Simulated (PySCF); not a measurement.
C3H10BO3 (SMILES COB(OC)[OH+]C), charge +1, singlet, at a GFN2-xTB geometry; CCSD/STO-3G (PySCF).

Starting point, a job that works:

Here is a job for PySCF.
```python
from pyscf import gto, scf, cc

mol = gto.M(
    atom='''
C     0.156834    2.534257   -0.347859
O    -0.537084    1.317305   -0.096185
B    -0.124838    0.080010    0.000554
O    -0.802504   -1.025435    0.180717
C    -2.222883   -1.163896    0.268448
O     1.380329   -0.199755   -0.135851
C     1.905510   -1.529007    0.093276
H     0.844608    2.428267   -1.187666
H     0.694947    2.851687    0.547406
H    -0.598752    3.279958   -0.591039
H    -2.715287   -0.194729    0.222363
H    -2.446431   -1.658715    1.212787
H    -2.547655   -1.791822   -0.560504
H     1.948700    0.470369    0.276337
H     2.911386   -1.573423   -0.321513
H     1.914593   -1.770253    1.155556
H     1.255388   -2.226431   -0.429140
''',
    basis='sto-3g',
    charge=1,
    spin=0,
    verbose=4,
)

mf = scf.RHF(mol)
mf.kernel()

mycc = cc.CCSD(mf)
mycc.kernel()
print('E(CCSD) = %.10f' % mycc.e_tot)
```

It converges to -364.33245 Eh.

Edit:
```diff
 mf = scf.RHF(mol)
+mf.max_cycle = 3
 mf.kernel()
```

Problem. Predict the outcome of the edited job.

Solution. max_cycle is too small for the SCF. The run doesn't converge: `SCF not converged.`.

Edit:
```diff
 mf = scf.RHF(mol)
+mf.max_cycle = 2
 mf.kernel()
```

Problem. What happens when this is run?

Solution. The correlated step ran on an unconverged SCF. The run doesn't converge: `SCF not converged.`.

Edit:
```diff
     atom='''
-C     0.156834    2.534257   -0.347859
-O    -0.537084    1.317305   -0.096185
-B    -0.124838    0.080010    0.000554
-O    -0.802504   -1.025435    0.180717
-C    -2.222883   -1.163896    0.268448
-O     1.380329   -0.199755   -0.135851
-C     1.905510   -1.529007    0.093276
-H     0.844608    2.428267   -1.187666
-H     0.694947    2.851687    0.547406
-H    -0.598752    3.279958   -0.591039
-H    -2.715287   -0.194729    0.222363
-H    -2.446431   -1.658715    1.212787
-H    -2.547655   -1.791822   -0.560504
-H     1.948700    0.470369    0.276337
-H     2.911386   -1.573423   -0.321513
-H     1.914593   -1.770253    1.155556
-H     1.255388   -2.226431   -0.429140
+C     0.15683431    2.53425652   -0.34785853
+O    -0.53708415    1.31730493   -0.09618469
+B    -0.12483788    0.08001048    0.00055359
+O    -0.80250431   -1.02543469    0.18071736
+C    -2.22288310   -1.16389613    0.26844763
+O     1.38032908   -0.19975549   -0.13585076
+C     1.90550999   -1.52900677    0.09327589
+H     0.84460794    2.42826681   -1.18766603
+H     0.84460794    2.42826681   -1.18766603
+H     0.69494662    2.85168721    0.54740565
+H    -0.59875153    3.27995768   -0.59103949
+H    -2.71528689   -0.19472882    0.22236326
+H    -2.44643146   -1.65871481    1.21278740
+H    -2.54765464   -1.79182191   -0.56050416
+H     1.94869990    0.47036884    0.27633700
+H     2.91138608   -1.57342308   -0.32151260
+H     1.91459255   -1.77025310    1.15555638
+H     1.25538843   -2.22643081   -0.42914037
 ''',
```

Problem. Predict the outcome of the edited job.

Solution. The line of atom 8 was pasted twice. The program stops before any SCF cycle: `RuntimeError: Electron number 57 and spin 0 are not consistent`.

Edit:
```diff
     charge=1,
-    spin=0,
+    spin=2,
 )
-mf = scf.RHF(mol)
+mf = scf.UHF(mol)
 mf.kernel()
```

Problem. What does the program do after this edit?

Solution. The spin was typed as 2, another state of the same parity. The run ends without an error, but with the wrong result: -364.04553 Eh against -364.33245 Eh for the correct input (180.0 kcal/mol). Signs: electrons (alpha, beta) 29, 27 in place of 28, 28; <S^2> 2.01 in place of 0.00.
